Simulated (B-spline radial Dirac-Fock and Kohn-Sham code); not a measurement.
# Electron momentum distribution of Bk⁷⁴⁺: Compton profiles

System: Bk⁷⁴⁺, [Ar] 3d5.

The computed values come from a radial atomic solver: the impulse approximation on Dirac-Fock orbitals of the configuration average with a finite nucleus. pz is in atomic units of momentum; subshell profiles are per electron, for a selection of subshells; open shells are spread over both j values by their weights.

```
  pz  J total   J 2s1/2  J 2p3/2  J 3p1/2   J 3d5/2
   0   0.5440    0.0244   0.0142   0.0297    0.0220
0.93   0.5427    0.0244   0.0142   0.0297    0.0220
 1.3   0.5416    0.0243   0.0142   0.0297    0.0220
 1.8   0.5393    0.0242   0.0142   0.0297    0.0220
 2.4   0.5357    0.0241   0.0142   0.0297    0.0220
 3.3   0.5283    0.0237   0.0142   0.0296    0.0220
 4.6   0.5135    0.0231   0.0142   0.0293    0.0220
 6.3   0.4871    0.0221   0.0141   0.0284    0.0219
 8.7   0.4384    0.0202   0.0140   0.0258    0.0215
  12   0.3598    0.0171   0.0137   0.0200    0.0201
  16   0.2688    0.0131   0.0129   0.0120    0.0167
  23   0.1599   0.00706   0.0106  0.00341   0.00917
  31  0.09528   0.00293  0.00746  0.00127   0.00356
  43  0.04785  0.000852  0.00369  0.00114  0.000749
```

J(0) = 0.5440. The 3p3/2 subshell gives the largest part, 24 %.

Mean momentum ⟨p⟩ by subshell (a.u.): 1s1/2 124, 2s1/2 44.2, 2p1/2 56.9, 2p3/2 44.3, 3s1/2 22.8, 3p1/2 26.9, 3p3/2 23.3, 3d3/2 27.7, 3d5/2 26.6.
